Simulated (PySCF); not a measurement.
CH₃ClGa, SMILES [CH3][Ga+][Cl], charge +1. Heavy atoms are numbered as in [Ga+:1]([CH3:2])[Cl:6]. Hydrogens are named by the atom that carries them.

Geometry optimised at ωB97X-D3(BJ)/def2-TZVP. The multiplicity is an assumed one; other spin states were not compared. The isomer is the one that the SMILES or the coordinates give; other isomers of the formula were not compared.

Calculation: ωB97X/def2-TZVPD run with PySCF.

Mulliken values depend strongly on the basis, most of all with diffuse functions as here. ESP charges are fitted to the potential on shells at 1.4 to 2.0 van der Waals radii. Atomic charges (e), one atom of each kind:

```tsv
atom	ESP fit	IAO	Mulliken	meta-Löwdin
Ga1	0.82	1.11	1.14	___
C2 (CH3)	-0.39	-0.69	-1.12	___
H on C2	0.19	0.22	0.35	___
Cl6	0.02	-0.09	-0.06	___
```

Question: Fill in the missing entries. (The exact figures need the calculation; the answer reports its results.)

Answer: 
- Ga1, meta-Löwdin: 0.97
- C2 (CH3), meta-Löwdin: -0.50
- H on C2, meta-Löwdin: 0.19
- Cl6, meta-Löwdin: -0.04
